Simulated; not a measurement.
Results at the PBE0-D4/def2-TZVP geometry: HOMO–LUMO gap (PBE/def2-TZVPP) 6.47 eV; HOMO–LUMO gap (B3LYP/def2-TZVPP) 8.24 eV; HOMO–LUMO gap (PBE0/def2-TZVPP) 8.83 eV.

Each molecule was computed in one conformer, which needn't be the lowest.

Task: Which molecule gave them?
A. `FCSCS`
B. `N[SiH2]OC=O`
C. `NBOCCF`
D. `C[AsH]C[SiH3]`

Result: C. The others give `FCSCS`: 4.72, 6.40, 6.90; `N[SiH2]OC=O`: 5.16, 7.32, 7.88; `C[AsH]C[SiH3]`: 5.33, 6.79, 7.21.

B3LYP here is the variant with VWN-RPA as its local correlation; programs differ in this.

Wall-clock times of runs on species here: PBE0-D4/def2-TZVP vibrational analysis (2 runs), 2.2 to 3.7 min each. They ran on 4 threads of virtual AMD Turin. Shared hosts; development build.
